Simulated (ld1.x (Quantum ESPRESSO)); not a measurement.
**Scattering properties, TM potential for curium**

* Element: curium
* Generator: ld1.x (Quantum ESPRESSO) 7.5
* Type: norm-conserving Troullier–Martins (Kleinman–Bylander form)
* Functional: PBE
* Relativity: scalar-relativistic
* Frozen core: [Rn]
* Valence charge: 10
* Reference configuration: 5f7 6d1 7s0.5 7p0 (charge +1.5)
* Partial waves: 7s (bound): rc 3.10 bohr; 6d (bound): rc 3.55 bohr; 5f (bound): rc 1.10 bohr; 7p (bound, empty): rc 3.00 bohr
* Local potential: the p channel
* Core correction: none

The phase is arctan(r·u′/u) with u = r·R(r), unwrapped; energies in Ry, scanned from -3 to 5 Ry. A pole is an energy at which the radial function vanishes at the test radius. The pseudo phase is shifted by a multiple of π to meet the all-electron one at the reference energy, and phase errors are pseudo minus all-electron; the curves can meet again beyond the range given. Levels narrower than the energy grid can be missing from the lists of poles.

```
channel  radius (bohr)  reference energy (Ry)  poles, all-electron  poles, pseudo  unbroken range about the reference energy with phases within 0.05 rad  phase error 1 Ry above the reference energy (rad)
      s           3.83                  -0.94          -0.20, 4.13    -0.19, 3.74                                                              below 1.3                                             +0.003
      p           3.83                  -0.58          -2.62, 0.91     0.00, 1.79                                                           -2.5 to -0.4                                             -2.801
      d           3.83                  -0.81          -0.54, 2.66    -0.53, 3.57                                                              below 0.1                                             +0.058
      f           3.83                  -1.24          -1.22, 1.48    -1.22, 3.23                                                             below -0.6                                             +0.122
```

Note: ghost state, extra bound levels that the all-electron valence spectrum of the same l lacks: s at -57.0 eV. A true bound ghost makes a file unfit for plane-wave use.

Phases in the d channel:

| E (Ry) | all-electron | pseudo |
| --- | --- | --- |
| -3.00 | 1.396 | 1.397 |
| -2.52 | 1.373 | 1.374 |
| -2.04 | 1.335 | 1.337 |
| -1.56 | 1.256 | 1.261 |
| -1.08 | 0.848 | 0.860 |
| -0.60 | -1.524 | -1.519 |
| -0.12 | -1.766 | -1.741 |
| 0.36 | -2.011 | -1.907 |
| 0.84 | -3.186 | -2.339 |
| 1.32 | -4.364 | -3.837 |
| 1.80 | -4.579 | -4.409 |
| 2.28 | -4.667 | -4.565 |
| 2.76 | -4.723 | -4.639 |
| 3.24 | -4.770 | -4.687 |
| 3.72 | -4.826 | -4.724 |
| 4.20 | -4.919 | -4.760 |
| 4.68 | -5.199 | -4.804 |

Timing: the run behind this took 2.6 s of wall time on one thread (processor not recorded).
